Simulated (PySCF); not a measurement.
Al(F)2(Me)(SH2) (CH5AlF2S), SMILES S.[Al]([CH3])([F])[F] (of its parts, which are bonded in the computed structure), neutral, multiplicity 1.

Geometry optimised at B3LYP-D3(BJ)/def2-SVP. The structure was generated by enumeration; whether it is a known compound was not checked.

Level of theory: M06-2X/def2-TZVP (PySCF).

Gas-phase values at a fixed geometry.

```yaml
total_energy: -881.60782 hartree
point_group: Cs
highest_occupied_level: -9.61 eV
lowest_empty_level: 0.23 eV
orbital_gap: 9.83 eV
dipole_moment: 3.34 D
quadrupole, principal values (traceless, Buckingham form, about the centre of nuclear charge): -5.39, -5.00, 10.39 D·Å
mean_static_polarisability: 53.9 bohr³ (7.98 Å³)
polarisability_principal_values: 48.9, 50.9, 61.8 bohr³
```
